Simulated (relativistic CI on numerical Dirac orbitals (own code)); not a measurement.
Radial Dirac CI calculation of Zr XIX.

Command:

```sh
python run_levels.py task.json out
```

Input:

```
atom Zr  Z=40  charge=18  electrons=22
nucleus A=90  rms_radius_fm=4.2694
hamiltonian dirac-coulomb  breit=on  qed=on  c_scale=1
orbitals kli  potential=per-configuration
slater_scale 1
correlation none
mixing on
grid step=0.0125 r_max=5.7
scf mixing=0.4 start=green max_iterations=20 tolerance=2e-08 node_fill=0.05
configurations
  [Ar] 3d4
  [Ne] 3s2 3p5 3d5
  [Ne] 3s 3p6 3d5
end
```

Output:

```
SCF 1: [Ar] 3d4
 iter      energy (Ha)   residual   last orbital (Ha)
    1     -3384.414192   4.13e+00    -46.28647
    2     -3416.114023   2.24e+00    -36.54130
    3     -3428.682661   1.25e-01    -27.13052
    4     -3428.737702   8.18e-02    -27.58417
    5     -3428.751458   3.26e-03    -27.25293
    6     -3428.751470   3.71e-04    -27.23868
    7     -3428.751469   3.46e-05    -27.23640
    8     -3428.751470   1.26e-06    -27.23657
    9     -3428.751470   2.83e-07    -27.23657
   10     -3428.751470   1.84e-09    -27.23657
SCF 2: [Ne] 3s2 3p5 3d5
 iter      energy (Ha)   residual   last orbital (Ha)
    1     -3377.888590   4.16e+00    -46.28647
    2     -3410.658787   2.26e+00    -36.42756
    3     -3423.530065   1.32e-01    -26.97146
    4     -3423.595097   8.67e-02    -27.45296
    5     -3423.610690   3.79e-03    -27.10251
    6     -3423.610707   8.67e-04    -27.08884
    7     -3423.610700   3.91e-05    -27.08449
    8     -3423.610700   3.22e-05    -27.08409
    9     -3423.610701   4.49e-07    -27.08425
   10     -3423.610701   2.10e-07    -27.08425
   11     -3423.610701   8.17e-10    -27.08425
SCF 3: [Ne] 3s 3p6 3d5
 iter      energy (Ha)   residual   last orbital (Ha)
    1     -3373.415741   4.18e+00    -46.28647
    2     -3406.874203   2.26e+00    -36.40985
    3     -3419.915886   1.33e-01    -26.98772
    4     -3419.988449   8.45e-02    -27.46406
    5     -3420.002310   3.26e-03    -27.11523
    6     -3420.002299   6.72e-04    -27.10220
    7     -3420.002291   1.16e-05    -27.09855
    8     -3420.002292   4.56e-07    -27.09856
    9     -3420.002292   6.03e-07    -27.09856
   10     -3420.002292   1.56e-09    -27.09856
orbital energies (Ha): 2s -114.2891  2p1/2 -106.7288  2p3/2 -103.5579  3s -35.3826  3p1/2 -32.5992  3p3/2 -31.9917  3d3/2 -27.3614  3d5/2 -27.2366
configuration averages (Ha): Dirac-Coulomb, Breit, QED
  3s2 3p6 3d4                  -3428.751470    2.004246    1.373517
  3s2 3p5 3d5                  -3423.610701    1.988373    1.372892
  3s 3p6 3d5                   -3420.002292    1.992784    1.359268
levels: no., configuration, term, J, E (cm-1), weight
   1 3s2 3p6 3d4            5D   0                0.0  0.87
   2 3s2 3p6 3d4            5D   1             5895.4  0.94
   3 3s2 3p6 3d4            5D   2            13200.1  0.97
   4 3s2 3p6 3d4            5D   3            20600.4  0.96
   5 3s2 3p6 3d4            5D   4            27639.8  0.92
   6 3s2 3p6 3d4            3P   0            66180.3  0.76
   7 3s2 3p6 3d4            3H   4            72195.2  0.65
   8 3s2 3p6 3d4            3H   5            83617.8  0.83
   9 3s2 3p6 3d4            3P   1            85754.3  0.90
  10 3s2 3p6 3d4            3G   3            86174.5  0.56
  11 3s2 3p6 3d4            3H   6            89540.3  0.88
  12 3s2 3p6 3d4            3F   2            89810.4  0.89
  13 3s2 3p6 3d4            3F   4            96479.4  0.46
  14 3s2 3p6 3d4            3G   4           105590.9  0.52
lowest total energy -3425.945618 Ha
end: converged
```

Against the reference input this run has: iteration limit 20. The reference run ends at -3425.945618 Ha with Breit and QED terms. The change (iteration limit 20) leaves the energy and the levels as they were.
